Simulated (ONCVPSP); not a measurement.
## Logarithmic derivatives: titanium (Ti), ONCV

* Element: titanium (Ti)
* Generator: ONCVPSP 4.0.1
* Type: optimised norm-conserving Vanderbilt (ONCV)
* Functional: PBEsol
* Relativity: scalar-relativistic
* Frozen core: [Ne] 3s2
* Valence charge: 10
* Reference configuration: 3p6 3d3 4s1
* Partial waves: 4s: rc 3.20 bohr, ncon 3, nbas 8, qcut 1.6 1/bohr, 2 projectors, debl 2.8 Ha; 3p: rc 1.35 bohr, ncon 4, nbas 7, qcut 10.3 1/bohr, 1 projector; 3d: rc 1.65 bohr, ncon 4, nbas 9, qcut 7.5 1/bohr, 2 projectors, debl 2.1 Ha; f scattering state at 0.21 Ha: rc 2.70 bohr, ncon 4, nbas 9, qcut 4.1 1/bohr, 3 projectors, debl 0.7 Ha
* Local potential: polynomial inside 1.20 bohr (lpopt 5, dvloc0 3 Ha)
* Core correction: none

The phase is arctan(r·R′/R) of the radial function R(r), unwrapped; energies in Ha, scanned from -3 to 5 Ha. A pole is an energy at which the radial function vanishes at the test radius. The pseudo phase is shifted by a multiple of π to meet the all-electron one at the reference energy, and phase errors are pseudo minus all-electron; the curves can meet again beyond the range given. Levels narrower than the energy grid can be missing from the lists of poles. Where the grid stepped over a known ghost or core level, its pole and its step of π were put in at the level’s energy.

For each channel, where are the poles, and over which energies does the pseudopotential scatter like the atom?

```tsv
channel	radius (bohr)	reference energy (Ha)	poles, all-electron	poles, pseudo	unbroken range about the reference energy with phases within 0.05 rad	phase error 1 Ha above the reference energy (rad)
s	3.24	-0.14	-2.17, 0.47, 3.10	0.42, 1.22, 3.07	-2.2 to 0.6	-0.224
p	1.37	-1.31	0.17	0.16	below 3.3	-0.001
d	1.68	-0.07	0.72	0.72	the whole range	+0.000
f	2.74	0.21	2.06	2.06	the whole range	+0.000
```

Note: no bound ghost flagged; GHOST(+) flagged for s at 31.7 eV.

Phases in the s channel:

```
E (Ha)  all-electron   pseudo
 -2.98         4.559    1.417
 -2.76         4.551    1.409
 -2.54         4.541    1.400
 -2.32         4.529    1.390
 -2.10         1.385    1.377
 -1.88         1.364    1.361
 -1.66         1.343    1.340
 -1.44         1.317    1.313
 -1.22         1.279    1.275
 -1.00         1.222    1.217
 -0.78         1.123    1.116
 -0.56         0.903    0.892
 -0.34         0.206    0.195
 -0.12        -0.932   -0.932
  0.10        -1.339   -1.345
  0.32        -1.500   -1.517
  0.54        -1.598   -1.636
  0.76        -1.684   -1.792
  0.98        -1.791   -2.739
  1.20        -1.993   -4.671
  1.42        -2.679   -5.085
  1.64        -3.991   -6.771
  1.86        -4.382   -7.502
  2.08        -4.519   -7.659
  2.30        -4.589   -7.731
  2.52        -4.635   -7.777
  2.74        -4.669   -7.810
  2.96        -4.697   -7.839
  3.18        -4.722   -7.868
  3.40        -4.747   -7.903
  3.62        -4.774   -7.957
  3.84        -4.808   -8.104
  4.06        -4.855   -9.953
  4.28        -4.935  -10.806
  4.50        -5.119  -10.907
  4.72        -5.886  -10.950
  4.94        -7.247  -10.977
```

The ONCVPSP run behind this took 5.3 s of wall time on one thread (processor not recorded).
